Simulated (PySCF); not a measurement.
Species: C₇H₇OS (charge +1).
Geometry (GFN2-xTB, Å), atoms numbered from 1 in this order:
```xyz
16
C7H7OS angstrom
C      3.6760    0.0121    1.7201
C      2.8280    0.2025    0.8814
C      1.8612    0.4088   -0.0596
C      1.1649    1.2456   -0.9017
C      0.8085   -0.0954   -0.8607
C     -0.1952   -1.0507   -1.0380
S     -1.5226   -0.4631    0.4061
C     -2.8850   -0.0839   -0.7428
O     -1.0255    0.8141    0.8680
H      4.4165   -0.1434    2.4532
H      1.0303    2.2310   -1.2829
H     -0.7330   -0.9859   -1.9771
H      0.0685   -2.0673   -0.7658
H     -3.7231    0.2442   -0.1317
H     -3.1668   -0.9807   -1.2835
H     -2.6103    0.7210   -1.4168
```

Probes without a nucleus sit at each ring's centroid and 1 Å off its mean plane on both sides; NICS is minus the shielding there, NICSzz its component along the normal. Level: GIAO PBE0/pcSseg-1 (PySCF, non-relativistic, gas phase) on the GFN2-xTB geometry, one conformer.

Ring bond lengths (Å), with Mayer bond orders in brackets: C3–C4 1.376 (1.15), C4–C5 1.388 (1.20), C5–C3 1.416 (1.09).

Problem. Give the NICS values of each ring in ppm.

Solution. 
| ring | type | NICS(0) | NICS(1), two faces | NICS(1)zz, two faces | rms pucker (Å) | centre to ring atoms, mean (Å) |
| --- | --- | --- | --- | --- | --- | --- |
| C3–C4–C5 | 3-membered carbocycle; bonds drawn aromatic by RDKit's count | -25.6 | -11.7 / -17.4 | -20.7 / -28.3 | 0.00 | 0.80 |

Problem. What do they say, and how far can they be read as aromaticity?

Solution. 
- C3–C4–C5: mean NICS(1)zz -24.5 ppm, shielded. O9, outside the ring, lies 1.81 Å from a NICS(1) probe. The two faces differ by 7.6 ppm, so no symmetry operation interchanges them. NICS(0) lies 11 ppm below the mean NICS(1).

Problem. How equal are the bonds by HOMA? HOMA takes Krygowski's 1993 parameters.

Solution. 
- C3–C4–C5: HOMA 0.92 = 1 − EN − GEO, with mean bond length 1.393 Å, EN = α(Ropt − mean)² = 0.007 and GEO = α × variance = 0.070.

Problem. What are the shieldings of the ring atoms and their hydrogens in the same run (means over atoms taken as equivalent)?

Solution. 
| atoms | environment | σ isotropic (ppm) | principal values of the symmetric part, first atom (ppm) |
| --- | --- | --- | --- |
| C3 | unsaturated ring carbon | 14.9 | -83.6, -66.3, 194.6 |
| C4 | unsaturated ring CH carbon | 17.9 | -101.1, -39.3, 194.2 |
| C5 | unsaturated ring carbon | 11.7 | -130.5, -31.5, 197.3 |
| H11 | hydrogen on carbon | 22.33 | 20.2, 22.8, 24.0 |

Timing: the PBE0/pcSseg-1 NMR shielding run behind this (16 atoms in its input) took 45 s (wall time) on one thread of Arm Neoverse V2, with a peak memory of 0.85 GiB. The host was shared with other jobs, which can slow a run.
